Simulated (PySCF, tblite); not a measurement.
Isomers of C5H6O3Si, one GFN2-xTB conformer each. Single-point energies are computed at PBE0/pcSseg-1 (PySCF, gas phase, no added dispersion term), electronic only.

```
                   SMILES  GFN2-xTB relative energy (kJ/mol)
O=C[C@H]1CC(=O)[SiH2]C1=O                              183.9
    O=C(O)c1coc([SiH3])c1                                0.0
```

Conformers: `[O:1]=[CH:2][C@H:3]1[CH2:4][C:5](=[O:6])[SiH2:7][C:8]1=[O:9]` with O1–C2–C3–C4 -58°, C2–C3–C4–C5 61°, C3–C4–C5–O6 -152°, C4–C5–Si7–C8 -4°, C5–Si7–C8–O9 160°; `[O:1]=[C:2]([OH:3])[c:4]1[cH:5][o:6][c:7]([SiH3:8])[cH:9]1` with O1–C2–O3–H 0°, O1–C2–C4–C5 180°.

**Question.** What does PBE0/pcSseg-1 give for the same structures?

**Answer.** 
| SMILES | PBE0/pcSseg-1 E (Eh) | PBE0/pcSseg-1 (kJ/mol) | GFN2-xTB (kJ/mol) | point group |
| --- | --- | --- | --- | --- |
| O=C(O)c1coc([SiH3])c1 | -708.66215 | 0.0 | 0.0 | Cs |
| O=C[C@H]1CC(=O)[SiH2]C1=O | -708.61323 | 128.4 | 183.9 | C1 |

Both levels put the same isomer lowest. As drawn, the lower has an aromatic ring, an O–H bond and a C(=O)–O unit, which the higher lacks.

**Question.** Which frontier levels, dipoles and rotational constants go with these structures?

**Answer.** 
```tsv
SMILES	HOMO (eV, PBE0/pcSseg-1)	LUMO (eV)	dipole (D)	A, B, C (MHz)
O=C(O)c1coc([SiH3])c1	-7.21	-1.06	1.54	4232, 693.6, 600.1
O=C[C@H]1CC(=O)[SiH2]C1=O	-6.81	-2.31	2.78	2021, 1371, 1186
```

**Question.** What happens when harmonic zero-point energies from GFN2-xTB frequencies are added?

**Answer.** 
```json
{"SMILES": "O=C(O)c1coc([SiH3])c1", "ZPE (kJ/mol)": "251.2", "electronic (kJ/mol)": "0.0", "with ZPE (kJ/mol)": "0.0"}
{"SMILES": "O=C[C@H]1CC(=O)[SiH2]C1=O", "ZPE (kJ/mol)": "255.3", "electronic (kJ/mol)": "128.4", "with ZPE (kJ/mol)": "132.5"}
```

The zero-point energies span 4.1 kJ/mol. The order is unchanged.

Wall time of the runs with 15 atoms in the input: PBE0/pcSseg-1 NMR shielding in PySCF (2 runs), 54 to 70 s each. They ran on one thread of Intel Xeon at 2.7 GHz. Each time covers all that its run computed. The hosts were shared, so the times are rough.
